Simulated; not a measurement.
Reaction (ligand exchange at the Si–C bond): `O[SiH2]C(F)Cl` + `FBS` → `O[SiH2]SBF` + `FCCl`

Isolated molecules relaxed with PBE0-D4/def2-TZVP; ΔE leaves out vibrations. CCSD(T)/CBS is the MP2 limit (def2-TZVPP, def2-QZVPP) plus CCSD(T) − MP2 in def2-TZVPP, frozen cores. This one scheme is used for every species. Functionals use def2-TZVPP. Each species was taken in one conformer, which may not be the lowest.

`O[SiH2]C(F)Cl`:

Cartesian coordinates in Å:
```
O 1.390 -0.873 0.915
Si 0.425 0.423 0.641
C -0.982 -0.071 -0.549
F -1.752 1.012 -0.872
Cl -0.221 -0.719 -2.035
H 1.809 -1.273 0.150
H 1.122 1.559 -0.010
H -0.149 0.806 1.950
H -1.642 -0.863 -0.189
```

`FBS`:

Z-matrix (Å, degrees):
```
B
F 1 1.322
S 1 1.794 2 117.9
H 1 1.194 2 119.5 3 -180.0
H 3 1.342 1 94.9 2 180.0
```

`O[SiH2]SBF`:

```xyz
9

O     0.319    0.361    1.865
Si   -0.746   -0.329    0.828
S     0.210   -1.189   -0.894
B     0.646    0.350   -1.723
F     1.325    0.280   -2.854
H     1.030   -0.180    2.211
H    -1.663    0.754    0.424
H    -1.464   -1.473    1.442
H     0.342    1.426   -1.299
```

`FCCl`:

```xyz
5

F    -1.176   -0.661    0.154
C    -0.006    0.022    0.133
Cl    0.643    0.087   -1.508
H     0.722   -0.494    0.758
H    -0.182    1.045    0.462
```

Is it downhill or uphill in electronic energy at CCSD(T)/CBS, and by how much? (Best estimate.)

Computed: Downhill: ΔE = -77.0 kJ/mol.

What do these levels give: PBE0-D4, ωB97X-V, PBE, r2SCAN, CCSD/def2-TZVPP, HF/CBS(def2)? (Best estimate.)

The program gave: PBE0-D4 -79.6, ωB97X-V -75.3, PBE -75.8, r2SCAN -77.1, CCSD/def2-TZVPP -76.0, HF/CBS(def2) -81.8 kJ/mol.

Largest T1 diagnostic among the species: 0.014.

From PBE to PBE0 (25 % exact exchange), in def2-TZVPP and without D4, ΔE moves by −3.9 kJ/mol.

Wall times of runs on species here (5 to 9 atoms): PBE0-D4/def2-TZVPP single point (4 runs), 0.6 to 2.8 s each; wB97X-V/def2-TZVPP single point (4 runs), 1.7 to 6.5 s each; PBE0-D4/def2-TZVP vibrational analysis (2 runs), 9.5 to 15 s each; CCSD(T)/def2-TZVPP single point (4 runs), 2.4 s to 1.9 min each; PBE0-D4/def2-TZVP relaxation (3 runs), 3.8 to 28 s each; CCSD(T)/def2-QZVPP single point (2 runs), 20 s to 3.1 min each. They ran on 2 to 4 threads of various Arm Neoverse and Intel Xeon processors (where recorded). Some hosts were shared with other jobs. The program was a development build.
